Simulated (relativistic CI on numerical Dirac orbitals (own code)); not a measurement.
Radial Dirac CI calculation of Np4+: levels, rates and radial parameters.

Command:

```sh
python run_levels.py task.json out
```

Input:

```
atom Np  Z=93  charge=4  electrons=89
nucleus A=237  rms_radius_fm=5.7436
hamiltonian dirac-coulomb  breit=on  qed=on  c_scale=1
orbitals kli  potential=per-configuration
slater_scale 0.85
correlation p86
mixing on
configurations
  [Rn] 5f3
  [Rn] 5f2 6d
  [Rn] 5f 6d2
  [Rn] 5f2 7s
  [Xe] 4f14 5d10 5f3 6s2 6p5 6d
  [Rn] 5f2 7p
  [Rn] 5f2 5g
  [Xe] 4f14 5d10 5f4 6s2 6p5
  [Rn] 5f 6d 7s
  [Rn] 5f2 7d
  [Rn] 5f2 8s
  [Rn] 5f2 6f
  [Rn] 5f 6f2
  [Rn] 5f 7s2
  [Rn] 5f 6d 6f
  [Rn] 5f2 8p
  [Rn] 5f 6d 7p
  [Rn] 5f2 7f
  [Rn] 5f 5g2
  [Rn] 5f 5g 6d
end
```

Hardware: one thread of Neoverse-V2, on a shared host. Rates were computed among at most 60 levels.

(1) How large is the problem, and how long does it take?

Results:

(1) 4759 determinants at the lowest M give 4759 levels; 197 SCF iterations in all; about 6 s of CPU and 0.23 GiB at the peak.
